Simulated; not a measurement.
Two isomers of CH7AlClNSi: A = `C[SiH](N)[AlH][Cl]`, B = `[NH2][Al]([Cl])[CH2][SiH3]`.

Calculated with an electronic-structure code (gas phase, PBE0-D4/def2-TZVP geometries, no zero-point term in ΔE). CBS: MP2 limit from def2 TZ/QZ plus the TZ coupled-cluster correction, frozen cores. Functionals use def2-TZVPP. B3LYP here is the variant with VWN-RPA as its local correlation; programs differ in this. Each species was taken in one conformer, which may not be the lowest.

(1) Which is lower in electronic energy at CCSD(T)/CBS, and by how much? (Estimate.)

(2) Give E(B) − E(A) in kJ/mol with r2SCAN-D4, B2PLYP, ωB97M-V, PBE0-D4, B3LYP, B3LYP-D4, CCSD(T)/def2-TZVPP. (An estimate is asked.)

Largest T1 diagnostic: 0.010.

Answers

(1) The calculation gave: B, by 74.8 kJ/mol.

(2) Computed: r2SCAN-D4 -75.0, B2PLYP -75.3, ωB97M-V -77.9, PBE0-D4 -63.2, B3LYP -70.1, B3LYP-D4 -70.9, CCSD(T)/def2-TZVPP -75.9. None reverses the order clearly.

In def2-TZVPP, CCSD(T) changes the Hartree–Fock value by −3.8 kJ/mol (the triples alone add −0.5 kJ/mol) and MP2 changes it by −11.1 kJ/mol.

Wall times of runs on species here (12 atoms): PBE0-D4/def2-TZVPP single point (2 runs), 4.2 to 4.8 s each; CCSD(T)/def2-TZVPP single point (2 runs), 3.2 to 4.2 min each. They ran on 4 threads of Arm Neoverse V1. The hosts were shared, so the times are rough. The program was a development build.
